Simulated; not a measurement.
Harmonic frequencies (cm⁻¹) at PBE0-D4/def2-TZVP from the program: 59, 62, 82, 112, 222, 367, 370, 438, 450, 559, 575, 768, 873, 873, 1950, 2163, 2179, 2189.

(1) Which molecule is it?
A. `[CH3][Sn]([F])([F])[SH]`
B. `[Cl][SnH]([Cl])[GeH3]`
C. `[OH][Sn]([OH])([OH])[OH]`
D. `N#[C][Sn]([Cl])([C]#N)[C]#N`

Results:

(1) B.

Wall-clock times of runs on species here: PBE0-D4/def2-TZVP vibrational analysis (4 runs), 85 s to 2.4 min each. They ran on 4 threads of Arm Neoverse V2 or Intel Xeon 6975P-C (where recorded). Some shared hosts; development build.
